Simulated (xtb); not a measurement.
Input file for xtb: GFN2-xTB on GaH5O2 (SMILES O.[OH][GaH2]), a point of a bond scan (R = 2.595 Å).

```
$ xtb mol.xyz --gfn 2 --sp --chrg 0 --uhf 0
8

Ga     0.46839336    -0.26021024    -0.16401575
H      0.85843321    -1.55716171     0.62068710
H      1.42237083     0.76880430    -0.85816890
O     -1.26454899    -0.20658085    -0.81973923
H     -2.52542199    -2.47221298    -0.72619889
O     -0.44062118     1.07213284     1.32455081
H     -1.26636620     0.98198028     0.80445712
H     -0.16173175     1.99418262     1.26411498
```

Program output:

```
[...]
           -------------------------------------------------
          |                Calculation Setup                |
           -------------------------------------------------



molecular fragmentation (1/2 indicates fragments):
11112111
# atoms in fragment 1/2:     7     1
 fragment masses (1/2) :      105.75        1.01
CMA distance (Bohr)    :   6.866
constraining FC (au)   :  0.0500

           -------------------------------------------------
          |                 G F N 2 - x T B                 |
           -------------------------------------------------

        Reference                      10.1021/acs.jctc.8b01176
      * Hamiltonian:
        H0-scaling (s, p, d)           1.850000    2.230000    2.230000
        zeta-weighting                 0.500000
      * Dispersion:
        s8                             2.700000
        a1                             0.520000
        a2                             5.000000
        s9                             5.000000
      * Repulsion:
        kExp                           1.500000    1.000000
        rExp                           1.000000
      * Coulomb:
        alpha                          2.000000
        third order                    shell-resolved
        anisotropic                    true
        a3                             3.000000
        a5                             4.000000
        cn-shift                       1.200000
        cn-exp                         4.000000
        max-rad                        5.000000


          ...................................................
          :                      SETUP                      :
          :.................................................:
          :  # basis functions                  23          :
          :  # atomic orbitals                  22          :
          :  # shells                           12          :
          :  # electrons                        20          :
          :  max. iterations                   250          :
          :  Hamiltonian                  GFN2-xTB          :
          :  restarted?                      false          :
          :  GBSA solvation                  false          :
          :  PC potential                    false          :
          :  electronic temp.          300.0000000     K    :
          :  accuracy                    1.0000000          :
          :  -> integral cutoff          0.2500000E+02      :
          :  -> integral neglect         0.1000000E-07      :
          :  -> SCF convergence          0.1000000E-05 Eh   :
          :  -> wf. convergence          0.1000000E-03 e    :
          :  Broyden damping             0.4000000          :
          :  net charge                          0          :
          :  unpaired electrons                  0          :
          ...................................................

 iter      E             dE          RMSdq      gap      omega  full diag
   1    -11.5790438 -0.115790E+02  0.113E+01    1.55       0.0  T
   2    -11.3008380  0.278206E+00  0.107E+01    0.08       1.0  T
   3    -11.5706910 -0.269853E+00  0.726E+00    0.76       1.0  T
   4    -11.3030445  0.267647E+00  0.101E+01    0.53       1.0  T
   5    -11.7413932 -0.438349E+00  0.471E+00    0.61       1.0  T
   6    -11.7497300 -0.833681E-02  0.368E+00    0.44       1.0  T
   7    -11.7091190  0.406111E-01  0.309E+00    0.70       1.0  T
   8    -11.7144420 -0.532307E-02  0.303E+00    0.28       1.0  T
   9    -11.7322809 -0.178389E-01  0.230E+00    0.31       1.0  T
  10    -11.7396093 -0.732833E-02  0.177E+00    0.31       1.0  T
  11    -11.7428652 -0.325598E-02  0.153E+00    0.32       1.0  T
  12    -11.7506982 -0.783298E-02  0.742E-01    0.37       1.0  T
  13    -11.7510213 -0.323036E-03  0.652E-01    0.38       1.0  T
  14    -11.7521751 -0.115385E-02  0.306E-01    0.41       1.0  T
  15    -11.7523996 -0.224536E-03  0.134E-01    0.43       1.0  T
  16    -11.7524582 -0.585311E-04  0.156E-02    0.44       2.3  T
  17    -11.7524585 -0.308481E-06  0.106E-02    0.45       3.3  T
  18    -11.7524589 -0.449684E-06  0.365E-03    0.44       9.7  T
  19    -11.7524589 -0.108754E-07  0.159E-03    0.44      22.2  T
  20    -11.7524589 -0.621480E-08  0.814E-04    0.44      43.4  T
  21    -11.7524589 -0.217424E-08  0.289E-04    0.44     122.3  T

   *** convergence criteria satisfied after 21 iterations ***

         #    Occupation            Energy/Eh            Energy/eV
      -------------------------------------------------------------
         1        2.0000           -0.7383263             -20.0909
       ...           ...                  ...                  ...
         4        2.0000           -0.5859436             -15.9443
         5        2.0000           -0.5509936             -14.9933
         6        2.0000           -0.4995004             -13.5921
         7        2.0000           -0.4300349             -11.7018
         8        2.0000           -0.4194634             -11.4142
         9        2.0000           -0.4182080             -11.3800
        10        1.9996           -0.4097992             -11.1512 (HOMO)
        11        0.0004           -0.3934628             -10.7067 (LUMO)
        12                         -0.1639744              -4.4620
        13                         -0.1045089              -2.8438
        14                         -0.0586833              -1.5969
        15                          0.0003086               0.0084
       ...                                ...                  ...
        22                          1.1058547              30.0918
      -------------------------------------------------------------
                  HL-Gap            0.0163364 Eh            0.4445 eV
             Fermi-level           -0.4016309 Eh          -10.9289 eV

 SCC (total)                   0 d,  0 h,  0 min,  0.003 sec
 SCC setup                      ...        0 min,  0.000 sec (  2.258%)
 Dispersion                     ...        0 min,  0.000 sec (  1.076%)
 classical contributions        ...        0 min,  0.000 sec (  0.455%)
 integral evaluation            ...        0 min,  0.000 sec ( 12.131%)
 iterations                     ...        0 min,  0.002 sec ( 62.479%)
 molecular gradient             ...        0 min,  0.001 sec ( 20.134%)
 printout                       ...        0 min,  0.000 sec (  1.299%)

         :::::::::::::::::::::::::::::::::::::::::::::::::::::
         ::                     SUMMARY                     ::
         :::::::::::::::::::::::::::::::::::::::::::::::::::::
         :: total energy             -11.712487488190 Eh    ::
         :: gradient norm              0.056707399988 Eh/a0 ::
         :: HOMO-LUMO gap              0.444536976667 eV    ::
         ::.................................................::
         :: SCC energy               -11.752456483308 Eh    ::
         :: -> isotropic ES            0.068232008232 Eh    ::
         :: -> anisotropic ES          0.005790161419 Eh    ::
         :: -> anisotropic XC          0.000609232724 Eh    ::
         :: -> dispersion             -0.002784951334 Eh    ::
         :: repulsion energy           0.039968995119 Eh    ::
         :: add. restraining           0.000000000000 Eh    ::
         :: total charge              -0.000000000000 e     ::
         :::::::::::::::::::::::::::::::::::::::::::::::::::::

           -------------------------------------------------
          |                Property Printout                |
           -------------------------------------------------

    * Orbital Energies and Occupations

         #    Occupation            Energy/Eh            Energy/eV
      -------------------------------------------------------------
         1        2.0000           -0.7383263             -20.0909
         2        2.0000           -0.6291231             -17.1193
         3        2.0000           -0.6164914             -16.7756
         4        2.0000           -0.5859436             -15.9443
         5        2.0000           -0.5509936             -14.9933
         6        2.0000           -0.4995004             -13.5921
         7        2.0000           -0.4300349             -11.7018
         8        2.0000           -0.4194634             -11.4142
         9        2.0000           -0.4182080             -11.3800
        10        1.9996           -0.4097992             -11.1512 (HOMO)
        11        0.0004           -0.3934628             -10.7067 (LUMO)
        12                         -0.1639744              -4.4620
        13                         -0.1045089              -2.8438
        14                         -0.0586833              -1.5969
        15                          0.0003086               0.0084
        16                          0.0381744               1.0388
        17                          0.0493422               1.3427
        18                          0.1729803               4.7070
        19                          0.2903839               7.9017
        20                          0.5696194              15.5001
        21                          1.0840731              29.4991
        22                          1.1058547              30.0918
      -------------------------------------------------------------
                  HL-Gap            0.0163364 Eh            0.4445 eV
             Fermi-level           -0.4016309 Eh          -10.9289 eV

     #   Z          covCN         q      C6AA      α(0)
     1  31 Ga       3.120     0.004   218.683    33.163
     2   1 H        0.901    -0.023     3.502     2.928
     3   1 H        0.901    -0.006     3.167     2.784
     4   8 O        0.749    -0.419    22.109     6.301
     5   1 H        0.000     0.171     3.142     3.241
     6   8 O        2.167    -0.432    21.416     6.250
     7   1 H        0.812     0.375     0.532     1.145
     8   1 H        0.805     0.330     0.638     1.255

 Mol. C6AA /au·bohr⁶  :        926.819826
 Mol. C8AA /au·bohr⁸  :      48040.021297
 Mol. α(0) /au        :         57.068063


Wiberg/Mayer (AO) data.
largest (>0.10) Wiberg bond orders for each atom

 ---------------------------------------------------------------------------
     #   Z sym  total        # sym  WBO       # sym  WBO       # sym  WBO
 ---------------------------------------------------------------------------
     1  31 Ga   3.447 --     4 O    1.302     2 H    0.762     3 H    0.724
                             6 O    0.461     5 H    0.159
     2   1 H    0.999 --     1 Ga   0.762
     3   1 H    1.000 --     1 Ga   0.724
     4   8 O    2.200 --     1 Ga   1.302     5 H    0.665
     5   1 H    0.970 --     4 O    0.665     1 Ga   0.159
     6   8 O    2.223 --     8 H    0.872     7 H    0.820     1 Ga   0.461
     7   1 H    0.859 --     6 O    0.820
     8   1 H    0.891 --     6 O    0.872
 ---------------------------------------------------------------------------

Topologies differ in total number of bonds
Writing topology from bond orders to xtbtopo.mol

molecular dipole:
                 x           y           z       tot (Debye)
 q only:       -0.501       0.488       0.672
   full:       -0.074       0.656       0.711       2.467
molecular quadrupole (traceless):
                xx          xy          yy          xz          yz          zz
 q only:       -0.206       3.273       6.353      -1.738       4.156      -6.147
  q+dip:        0.604       3.956       7.692      -1.897       3.642      -8.296
   full:       -1.287       2.515       7.852      -2.779       5.455      -6.565


           -------------------------------------------------
          | TOTAL ENERGY              -11.712487488190 Eh   |
          | GRADIENT NORM               0.056707399988 Eh/α |
          | HOMO-LUMO GAP               0.444536976667 eV   |
           -------------------------------------------------

------------------------------------------------------------------------
Note: The following floating-point exceptions are signalling: IEEE_UNDERFLOW_FLAG IEEE_DENORMAL
normal termination of xtb
------------------------------------------------------------------------
 total:
 SCF:
```

The run finished.

Cost: around 0.020 core-seconds (rough).
